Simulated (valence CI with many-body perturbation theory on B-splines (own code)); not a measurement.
E1 line list for Ts112+

Level of theory: valence CI with perturbative core correlation (CI+MBPT): three valence electrons over a frozen Dirac-Fock core [He], radial functions for each j: 11 s, 11 p, 10 d, 8 f, 5 g, 2 h, with the one-electron correlation potential Σ1 (screened to all orders), the two-electron term Σ2, the three-electron term Σ3, Breit, model QED; selected single and double excitations, second order for the rest, scaled by the run's own slope (own B-spline code, finite nucleus).

The last digits are not significant, and no measured levels were compared; by estimate large intervals hold to a few tenths of a per cent, small ones and those within an open d or f shell to about a per cent. The start configuration was taken from a lighter ion of the sequence.

Lines 101 to 150 of 600 in falling wavelength, among levels below 454100 × 10³ cm⁻¹, chosen from the strongest by gf and those to the six lowest levels. Wavelengths and rates use the calculated energies. Electric multipoles are in the length gauge, E1 and E2 with the static RPA response of the core. Weak lines are less certain than strong ones. Lines between different terms over intervals too small for the method are left out, as are lines whose strength nearly cancels. Where a level lies close to another of its J and parity, the split of strength between their lines is uncertain. The highest levels of a list are the least certain.

Levels are named by their leading jj configuration (3d3/2^4 stands for four electrons in 3d with j = 3/2), which in mixed levels can hold well under half, so a name can repeat and another be missing. Letters in brackets count levels of one name in rising energy.

```csv
λ vac (Å),Upper,Lower,A (s⁻¹),log gf,Branch %
7.086,(2s 2p1/2 6p1/2) J=3/2,(2s 2p1/2 5d3/2) J=5/2,4.61e+13,0.14,4.1
7.083,(2p1/2^2 6p1/2) J=1/2,(2p1/2^2 5d3/2) J=3/2,6.23e+13,-0.03,4.3
7.083,(2s 2p1/2 6p1/2) J=1/2 [a],(2s 2p1/2 5d3/2) J=3/2 [a],6.20e+13,-0.03,6.6
7.082,(2s^2 6p1/2) J=1/2,(2s^2 5d3/2) J=3/2,6.25e+13,-0.03,9.4
7.071,(2s 2p1/2 6s) J=3/2,(2s 2p1/2 5p3/2) J=5/2,5.93e+13,0.25,7.5
7.071,(2s 2p1/2 6p1/2) J=1/2 [b],(2s 2p1/2 5d3/2) J=1/2,2.71e+13,-0.39,3.3
7.070,(2s 2p1/2 6s) J=3/2,(2s 2p1/2 5p3/2) J=3/2 [b],2.08e+13,-0.21,2.6
7.068,(2p1/2^2 6s) J=1/2,(2p1/2^2 5p3/2) J=3/2,9.31e+13,0.14,13.8
7.066,(2s 2p1/2 6p1/2) J=1/2 [b],(2s 2p1/2 5d3/2) J=3/2 [b],3.45e+13,-0.29,4.2
7.063,(2s 2p1/2 6s) J=1/2 [a],(2s 2p1/2 5p3/2) J=3/2 [a],9.36e+13,0.15,13.3
7.060,(2s^2 6s) J=1/2,(2s^2 5p3/2) J=3/2,9.37e+13,0.15,13.2
7.054,(2s 2p1/2 6s) J=1/2 [b],(2s 2p1/2 5p3/2) J=1/2,4.14e+13,-0.21,5.8
7.052,(2s 2p1/2 6s) J=1/2 [b],(2s 2p1/2 5p3/2) J=3/2 [b],5.23e+13,-0.11,7.3
7.042,(2s 2p1/2 6s) J=3/2,(2s^2 5d5/2) J=5/2,1.12e+13,-0.48,1.4
6.872,(2s 2p1/2 4d3/2) J=3/2 [b],(2s 2p1/2 4p1/2) J=1/2 [b],3.10e+13,-0.06,0.5
6.858,(2s 2p1/2 4d3/2) J=1/2,(2s 2p1/2 4p1/2) J=1/2 [b],4.59e+13,-0.19,0.6
6.837,(2s 2p1/2 4p3/2) J=3/2 [b],(2s 2p1/2 4s) J=1/2 [b],3.41e+13,-0.02,3.6
6.834,(2s 2p1/2 4p3/2) J=1/2,(2s 2p1/2 4s) J=1/2 [b],5.20e+13,-0.14,3.8
6.786,(2p1/2^2 4p3/2) J=3/2,(2p1/2^2 4s) J=1/2,6.08e+13,0.23,5.4
6.783,(2s^2 4d3/2) J=3/2,(2s^2 4p1/2) J=1/2,5.77e+13,0.20,1.0
6.782,(2p1/2^2 4d3/2) J=3/2,(2p1/2^2 4p1/2) J=1/2,5.83e+13,0.21,3.7
6.769,(2s 2p1/2 4p3/2) J=3/2 [a],(2s 2p1/2 4s) J=1/2 [a],6.12e+13,0.23,10.9
6.764,(2s 2p1/2 4d3/2) J=5/2,(2s 2p1/2 4p1/2) J=3/2,5.87e+13,0.38,4.1
6.764,(2s 2p1/2 4d3/2) J=3/2 [a],(2s 2p1/2 4p1/2) J=1/2 [a],5.59e+13,0.19,1.9
6.761,(2s^2 4p3/2) J=3/2,(2s^2 4s) J=1/2,6.44e+13,0.25,20.1
6.760,(2s 2p1/2 4p3/2) J=5/2,(2s 2p1/2 4s) J=3/2,6.45e+13,0.42,22.9
6.752,(2s 2p1/2 4p3/2) J=3/2 [b],(2s 2p1/2 4s) J=3/2,2.87e+13,-0.11,3.0
6.735,(2s 2p1/2 4d3/2) J=3/2 [b],(2s 2p1/2 4p1/2) J=3/2,2.62e+13,-0.15,0.4
5.984,(2s 2p1/2 6p3/2) J=1/2,(2s 2p1/2 5d5/2) J=3/2,2.48e+13,-0.57,4.8
5.984,(2s 2p1/2 6p3/2) J=3/2 [b],(2s 2p1/2 5d5/2) J=5/2 [b],2.11e+13,-0.34,5.4
5.983,(2s 2p1/2 6p3/2) J=3/2 [a],(2s 2p1/2 5d5/2) J=5/2 [a],2.50e+13,-0.27,8.6
5.981,(2s 2p1/2 6p3/2) J=5/2,(2s 2p1/2 5d5/2) J=7/2,2.22e+13,-0.15,13.9
5.980,(2s^2 6p3/2) J=3/2,(2s^2 5d5/2) J=5/2,2.10e+13,-0.35,11.9
5.975,(2s 2p1/2 6d3/2) J=5/2,(2s 2p1/2 5f5/2) J=7/2,1.08e+13,-0.46,1.9
5.911,(2s^2 6d5/2) J=5/2,(2s^2 5f7/2) J=7/2,8.59e+12,-0.57,0.6
5.908,(2s 2p1/2 6d5/2) J=5/2 [a],(2s 2p1/2 5f7/2) J=7/2 [a],8.54e+12,-0.57,0.6
5.908,(2s 2p1/2 6d5/2) J=7/2,(2s 2p1/2 5f7/2) J=9/2,8.03e+12,-0.47,0.5
5.822,(2s 2p1/2 6h9/2) J=9/2 [b],(2s 2p1/2 5g9/2) J=9/2 [b],5.37e+12,-0.56,1.9
5.822,(2s 2p1/2 6h9/2) J=9/2 [a],(2s 2p1/2 5g9/2) J=9/2 [a],5.84e+12,-0.53,2.1
5.822,(2s^2 6h9/2) J=9/2,(2s^2 5g9/2) J=9/2,5.84e+12,-0.53,2.1
5.822,(2s 2p1/2 6h9/2) J=11/2,(2s 2p1/2 5g9/2) J=11/2,5.64e+12,-0.46,2.0
5.771,(2s 2p1/2 6h11/2) J=9/2,(2s 2p1/2 5g9/2) J=7/2,2.57e+14,1.11,93.6
5.771,(2s 2p1/2 6h11/2) J=11/2 [b],(2s 2p1/2 5g9/2) J=9/2 [b],2.59e+14,1.19,94.3
5.771,(2s 2p1/2 6h11/2) J=9/2,(2s 2p1/2 5g9/2) J=9/2 [b],1.07e+13,-0.27,3.9
5.771,(2s 2p1/2 6h11/2) J=11/2 [a],(2s 2p1/2 5g9/2) J=9/2 [a],2.68e+14,1.21,97.5
5.771,(2s^2 6h11/2) J=11/2,(2s^2 5g9/2) J=9/2,2.68e+14,1.21,97.5
5.771,(2s 2p1/2 6h11/2) J=13/2,(2s 2p1/2 5g9/2) J=11/2,2.68e+14,1.27,97.5
5.771,(2s 2p1/2 6h11/2) J=11/2 [b],(2s 2p1/2 5g9/2) J=11/2,8.88e+12,-0.27,3.2
5.763,(2s 2p1/2 6g7/2) J=9/2,(2s 2p1/2 5f7/2) J=9/2,6.16e+12,-0.51,1.4
5.694,(2s 2p3/2 3d5/2) J=9/2,(2s 2p1/2 5f7/2) J=7/2 [a],4.58e+13,0.35,37.1
```

(1) How does gf follow from A for the line at 7.082 Å?

## Answers

(1) gf = 1.4992 × (2J+1)_upper × A / σ², with σ = 14120025 cm⁻¹ and 2J+1 = 2: gf = 0.940.

Timing: the calculation behind this needed 1.9 min of wall time on one thread of Arm Neoverse V2. The host was shared with other jobs, which can slow a run.
